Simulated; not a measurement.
Reaction (ligand exchange at the Si–C bond): `P[SiH2]CCl` + CH₃OH → `CO[SiH2]P` + `CCl`

Gas-phase electronic energies from the program, PBE0-D4/def2-TZVP geometries. CCSD(T)/CBS adds triple-zeta CCSD(T) − MP2 to the extrapolated MP2 energy (def2 sets, frozen cores). This one scheme is used for every species. DFT in def2-TZVPP. B3LYP here is the variant with VWN-RPA as its local correlation; programs differ in this. One conformer a species, not always the lowest.

```
     species  B3LYP energy (Eh)
`P[SiH2]CCl`        -1132.87268
       CH₃OH         -115.77851
 `CO[SiH2]P`         -748.53174
       `CCl`         -500.15863
```

Q: Work out ΔE.

A: ΔE = (-748.53174) + (-500.15863) − (-1132.87268) − (-115.77851) = -0.03918 Eh = -102.9 kJ/mol. CCSD(T)/CBS gives -95.8 kJ/mol.

Largest T1 diagnostic among the species: 0.012.

In def2-TZVPP, CCSD(T) changes the Hartree–Fock value by +18.9 kJ/mol (the triples alone add +2.5 kJ/mol) and MP2 changes it by +18.1 kJ/mol. From PBE to PBE0 (25 % exact exchange), in def2-TZVPP and without D4, ΔE moves by −3.0 kJ/mol. The D4 term adds +3.1 kJ/mol with B3LYP and +1.7 kJ/mol with PBE0; it sums over pairs of atoms, weighted by their polarisabilities, and B3LYP, whose exchange is more repulsive, gets the larger term.

Wall times of runs on species here (5 to 11 atoms): PBE0-D4/def2-TZVPP single point (4 runs), 1.2 to 5 s each; CCSD(T)/def2-TZVPP single point (4 runs), 3 s to 7 min each. They ran on 2 to 4 threads of Arm Neoverse V1 or Intel Xeon Platinum 8259CL (where recorded). Some hosts were shared, so the times are rough. The program was a development build.
